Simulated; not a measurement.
The numbers below are computed, except where a source is named.
Rh II, configuration [Ar] 3d10 4s2 4p5.5 4d8 5s0.5 (fractional occupations, a model configuration). Code: a radial shooting solver on a logarithmic mesh with Libxc functionals. Model: Dirac Kohn-Sham, AM05, spin-unpolarised, spherical densities, point nucleus; open shells fill j = l - 1/2 first.

Radial electron density D(r) = 4 pi r^2 rho(r):

```
   r/bohr * D(r) (the largest magnitude, 71.3, reaches the edge; | marks zero)
 0.004033 |        *
 0.004658 |          *
 0.005379 |            *
 0.006212 |               *
 0.007175 |                   *
 0.008286 |                      *
 0.009569 |                          *
  0.01105 |                              *
  0.01276 |                                  *
  0.01474 |                                      *
  0.01702 |                                         *
  0.01966 |                                           *
   0.0227 |                                            *
  0.02622 |                                           *
  0.03028 |                                          *
  0.03469 |                                        *
  0.04007 |                                      *
  0.04627 |                                     *
  0.05344 |                                      *
  0.06172 |                                         *
  0.07127 |                                              *
  0.08231 |                                                   *
  0.09506 |                                                      *
   0.1098 |                                                      *
   0.1268 |                                                  *
   0.1464 |                                            *
   0.1691 |                                      *
   0.1953 |                                   *
   0.2255 |                                    *
   0.2605 |                                        *
   0.3008 |                                           *
   0.3447 |                                         *
    0.398 |                                   *
   0.4597 |                         *
   0.5309 |                 *
   0.6131 |            *
   0.7081 |          *
   0.8177 |           *
   0.9444 |           *
    1.091 |          *
     1.26 |        *
    1.455 |      *
     1.68 |   *
     1.94 |  *
    2.241 | *
    2.588 |*
    2.989 |*
    3.424 *
    3.954 *
    4.567 *
    5.274 *
    6.091 *
    7.034 *
    8.124 *
```

D(r) has 4 maxima, at r = 0.0231, 0.101, 0.308, 0.922 bohr, and minima at 0.0459, 0.200, 0.714 bohr, inside which lie 2.05, 11.16, 29.10 electrons.

Time and hardware: the calculation behind this took 0.13 s (wall time) on one thread of AMD EPYC 7R43. The host was shared with other jobs, which can slow a run.
